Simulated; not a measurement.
A set of 12 reactions (group exchange), with CCSD(T)/CBS values in kJ/mol:

```json
{"reaction": "`OBCCCl` + `C#CC(=O)[SiH3]` → `O=C([SiH3])BO` + `C#CCCCl`", "ΔE": "15.0"}
{"reaction": "`C#C[O][GeH2][SiH3]` + `[GeH3][SiH2][GeH3]` → `[SiH3][GeH2][GeH2][SiH2][GeH3]` + `C#CO`", "ΔE": "-10.5"}
{"reaction": "`FC(F)=[CH][GeH3]` + `FBOCF` → `FB[O][GeH3]` + `FCC=C(F)F`", "ΔE": "-59.7"}
{"reaction": "`N=C[SiH2]N` + CH₄ → `C[SiH2]C=N` + NH₃", "ΔE": "53.6"}
{"reaction": "`N=C[SiH2]N` + `C=C` → `C=C[SiH2]C=N` + NH₃", "ΔE": "46.9"}
{"reaction": "`BB[SiH3]` + `C=N` → `N=CB[SiH3]` + BH₃", "ΔE": "16.7"}
{"reaction": "`B[SiH2][SiH3]` + `C1C[SiH2]1` → `BC1C[SiH2]1` + `[SiH3][SiH3]`", "ΔE": "-80.7"}
{"reaction": "`[CH3][AlH][SiH2]S` + `N[SiH3]` → `N[SiH2][AlH][SiH2]S` + CH₄", "ΔE": "-21.4"}
{"reaction": "`[BH2][Al]1[SiH2][S]1` + `OC=[Se]` → `BC(O)=[Se]` + `[AlH]1[SiH2][S]1`", "ΔE": "-63.7"}
{"reaction": "`C[SiH2][SiH](F)[SiH3]` + `Br[SiH2]Br` → `[SiH3][SiH](Br)Br` + `C[SiH2][SiH2]F`", "ΔE": "-6.4"}
{"reaction": "`OC(=S)[SeH]` + GeH₄ → `[GeH3][SeH]` + `OC=S`", "ΔE": "-62.0"}
{"reaction": "`N=C(N)BCl` + `CCOCC` → `CCOBCl` + `CCC(=N)N`", "ΔE": "-191.1"}
```

Calculated with an electronic-structure code (gas phase, PBE0-D4/def2-TZVP geometries, no zero-point term in ΔE). CCSD(T)/CBS is the MP2 limit (def2-TZVPP, def2-QZVPP) plus CCSD(T) − MP2 in def2-TZVPP, frozen cores. This one scheme is used for every species. DFT in def2-TZVPP. For Br, Ge, Se outer-core shells are correlated without core-valence functions, which leaves a few kJ/mol of doubt a bond. Scalar relativity is left out up to krypton. One conformer a species, not always the lowest. Close contacts that the SMILES don't draw, and that count in the energies: S···Al 2.50 Å in `N[SiH2][AlH][SiH2]S`; Se···B 2.31 Å in `BC(O)=[Se]`.

Problem. Give the mean, mean absolute and largest difference (level minus CCSD(T)/CBS, kJ/mol) for: PBE-D4, r2SCAN-D4, ωB97X-V, B2PLYP, PBE0, HF/def2-TZVPP, MP2/def2-TZVPP, SCS-MP2/def2-TZVPP, CCSD(T)/def2-TZVPP, MP2/def2-QZVPP, SCS-MP2/def2-QZVPP, HF/CBS(def2), MP2/CBS(def2), CCSD/CBS(def2). (Estimate.)

Solution. The program gave:
| level | mean | mean absolute | largest |
| --- | --- | --- | --- |
| PBE-D4 | -0.3 | 8.6 | -24.4 |
| r2SCAN-D4 | 1.7 | 5.7 | 13.1 |
| ωB97X-V | 2.2 | 2.5 | 9.4 |
| B2PLYP | 2.6 | 3.4 | 12.7 |
| PBE0 | 0.4 | 4.1 | 12.1 |
| HF/def2-TZVPP | 7.5 | 14.8 | 35.9 |
| MP2/def2-TZVPP | -1.2 | 4.4 | -9.9 |
| SCS-MP2/def2-TZVPP | 1.2 | 4.3 | 11.4 |
| CCSD(T)/def2-TZVPP | 0.6 | 1.0 | 3.6 |
| MP2/def2-QZVPP | -1.5 | 4.4 | -10.1 |
| SCS-MP2/def2-QZVPP | 1.0 | 4.4 | 10.9 |
| HF/CBS(def2) | 7.8 | 15.5 | 37.9 |
| MP2/CBS(def2) | -1.9 | 4.2 | -10.5 |
| CCSD/CBS(def2) | 1.0 | 2.6 | 7.0 |

The largest T1 diagnostic in the set is 0.019, for `BC(O)=[Se]` (customary mark 0.02).

CCSD(T)/CBS is a level of theory with its own doubt, and the functionals carry their triple-zeta basis error, so these figures describe this set and don't rank the functionals.

Wall times of runs on species here (4 to 17 atoms): PBE-D4/def2-TZVPP single point (45 runs), 0.3 to 6 s each on 2 to 4 threads, plus one NVIDIA H100 GPU for 2 of the runs; r2SCAN-D4/def2-TZVPP single point (45 runs), 0.6 to 9.5 s each on 2 to 4 threads, plus one NVIDIA H100 GPU for 2 of the runs; wB97X-V/def2-TZVPP single point (45 runs), 0.75 to 16 s each on 2 to 4 threads, plus one NVIDIA H100 GPU for 2 of the runs; MP2/def2-QZVPP single point (36 runs), 3.6 to 45 s each on 2 to 4 threads, plus one NVIDIA H100 GPU for 2 of the runs; CCSD(T)/def2-QZVPP single point (9 runs), 4.6 to 49 s each on 2 to 4 threads, plus one NVIDIA H100 GPU for one of the runs; PBE0-D4/def2-TZVP vibrational analysis (36 runs), 1.7 s to 4 min each on 2 to 4 threads. They ran on various AMD EPYC, Arm Neoverse and Intel Xeon processors (where recorded). Some hosts and some GPUs were shared, so the times are rough. The program was a development build.
